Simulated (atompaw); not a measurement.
Scattering properties, PAW (atompaw) potential for aluminium

atompaw 4.2.0.5 input, output lines left out:

```
Al 13
GGA-PBE loggrid 1500 logderivrange -10 5 376
3 3 0 0 0 0
3 0 1
3 1 2
0 0 0
c
v
v
v
v
2
1.35 1.00 1.15 1.10
n
n
y
0.15
y
1.85
n
custom polynom vanderbiltortho besselshape
3 -0.5 troulliermartins
0.60
1.35
0.90
1.20
1.35
1.35
```

The phase is arctan(r·u′/u) with u = r·R(r), unwrapped; energies in Ry, scanned from -10 to 5 Ry. A pole is an energy at which the radial function vanishes at the test radius. The pseudo phase is shifted by a multiple of π to meet the all-electron one at the reference energy, and phase errors are pseudo minus all-electron; the curves can meet again beyond the range given. Levels narrower than the energy grid can be missing from the lists of poles.

```
channel  radius (bohr)  reference energy (Ry)  poles, all-electron  poles, pseudo  unbroken range about the reference energy with phases within 0.05 rad  phase error 1 Ry above the reference energy (rad)
      s           1.36                  -0.63                -7.61          -7.61                                                              below 2.8                                             -0.001
      p           1.36                  -0.25                -4.79          -4.79                                                        the whole range                                             +0.000
      d           1.36                   0.15                 none           none                                                        the whole range                                             +0.000
```

Phases in the d channel:

```json
{"E (Ry)": "-10.00", "all-electron": "1.348", "pseudo": "1.348"}
{"E (Ry)": "-9.76", "all-electron": "1.345", "pseudo": "1.345"}
{"E (Ry)": "-9.52", "all-electron": "1.343", "pseudo": "1.343"}
{"E (Ry)": "-9.28", "all-electron": "1.340", "pseudo": "1.340"}
{"E (Ry)": "-9.04", "all-electron": "1.337", "pseudo": "1.337"}
{"E (Ry)": "-8.80", "all-electron": "1.335", "pseudo": "1.335"}
{"E (Ry)": "-8.56", "all-electron": "1.332", "pseudo": "1.332"}
{"E (Ry)": "-8.32", "all-electron": "1.329", "pseudo": "1.329"}
{"E (Ry)": "-8.08", "all-electron": "1.325", "pseudo": "1.325"}
{"E (Ry)": "-7.84", "all-electron": "1.322", "pseudo": "1.322"}
{"E (Ry)": "-7.60", "all-electron": "1.319", "pseudo": "1.319"}
{"E (Ry)": "-7.36", "all-electron": "1.315", "pseudo": "1.315"}
{"E (Ry)": "-7.12", "all-electron": "1.312", "pseudo": "1.312"}
{"E (Ry)": "-6.88", "all-electron": "1.308", "pseudo": "1.308"}
{"E (Ry)": "-6.64", "all-electron": "1.304", "pseudo": "1.304"}
{"E (Ry)": "-6.40", "all-electron": "1.300", "pseudo": "1.300"}
{"E (Ry)": "-6.16", "all-electron": "1.295", "pseudo": "1.295"}
{"E (Ry)": "-5.92", "all-electron": "1.291", "pseudo": "1.291"}
{"E (Ry)": "-5.68", "all-electron": "1.286", "pseudo": "1.286"}
{"E (Ry)": "-5.44", "all-electron": "1.281", "pseudo": "1.281"}
{"E (Ry)": "-5.20", "all-electron": "1.276", "pseudo": "1.276"}
{"E (Ry)": "-4.96", "all-electron": "1.270", "pseudo": "1.270"}
{"E (Ry)": "-4.72", "all-electron": "1.264", "pseudo": "1.264"}
{"E (Ry)": "-4.48", "all-electron": "1.258", "pseudo": "1.258"}
{"E (Ry)": "-4.24", "all-electron": "1.252", "pseudo": "1.252"}
{"E (Ry)": "-4.00", "all-electron": "1.245", "pseudo": "1.245"}
{"E (Ry)": "-3.76", "all-electron": "1.237", "pseudo": "1.237"}
{"E (Ry)": "-3.52", "all-electron": "1.230", "pseudo": "1.230"}
{"E (Ry)": "-3.28", "all-electron": "1.221", "pseudo": "1.221"}
{"E (Ry)": "-3.04", "all-electron": "1.212", "pseudo": "1.212"}
{"E (Ry)": "-2.80", "all-electron": "1.203", "pseudo": "1.203"}
{"E (Ry)": "-2.56", "all-electron": "1.192", "pseudo": "1.192"}
{"E (Ry)": "-2.32", "all-electron": "1.181", "pseudo": "1.181"}
{"E (Ry)": "-2.08", "all-electron": "1.169", "pseudo": "1.169"}
{"E (Ry)": "-1.84", "all-electron": "1.156", "pseudo": "1.156"}
{"E (Ry)": "-1.60", "all-electron": "1.142", "pseudo": "1.142"}
{"E (Ry)": "-1.36", "all-electron": "1.126", "pseudo": "1.126"}
{"E (Ry)": "-1.12", "all-electron": "1.109", "pseudo": "1.109"}
{"E (Ry)": "-0.88", "all-electron": "1.090", "pseudo": "1.090"}
{"E (Ry)": "-0.64", "all-electron": "1.069", "pseudo": "1.069"}
{"E (Ry)": "-0.40", "all-electron": "1.045", "pseudo": "1.045"}
{"E (Ry)": "-0.16", "all-electron": "1.019", "pseudo": "1.019"}
{"E (Ry)": "0.08", "all-electron": "0.989", "pseudo": "0.989"}
{"E (Ry)": "0.32", "all-electron": "0.955", "pseudo": "0.955"}
{"E (Ry)": "0.56", "all-electron": "0.916", "pseudo": "0.916"}
{"E (Ry)": "0.80", "all-electron": "0.871", "pseudo": "0.871"}
{"E (Ry)": "1.04", "all-electron": "0.819", "pseudo": "0.819"}
{"E (Ry)": "1.28", "all-electron": "0.757", "pseudo": "0.757"}
{"E (Ry)": "1.52", "all-electron": "0.685", "pseudo": "0.685"}
{"E (Ry)": "1.76", "all-electron": "0.599", "pseudo": "0.599"}
{"E (Ry)": "2.00", "all-electron": "0.497", "pseudo": "0.497"}
{"E (Ry)": "2.24", "all-electron": "0.377", "pseudo": "0.377"}
{"E (Ry)": "2.48", "all-electron": "0.238", "pseudo": "0.238"}
{"E (Ry)": "2.72", "all-electron": "0.080", "pseudo": "0.080"}
{"E (Ry)": "2.96", "all-electron": "-0.090", "pseudo": "-0.090"}
{"E (Ry)": "3.20", "all-electron": "-0.265", "pseudo": "-0.265"}
{"E (Ry)": "3.44", "all-electron": "-0.434", "pseudo": "-0.434"}
{"E (Ry)": "3.68", "all-electron": "-0.589", "pseudo": "-0.589"}
{"E (Ry)": "3.92", "all-electron": "-0.725", "pseudo": "-0.725"}
{"E (Ry)": "4.16", "all-electron": "-0.842", "pseudo": "-0.842"}
{"E (Ry)": "4.40", "all-electron": "-0.942", "pseudo": "-0.942"}
{"E (Ry)": "4.64", "all-electron": "-1.025", "pseudo": "-1.025"}
{"E (Ry)": "4.88", "all-electron": "-1.096", "pseudo": "-1.096"}
```

The atompaw run behind this took 0.41 s of wall time on one thread (processor not recorded).
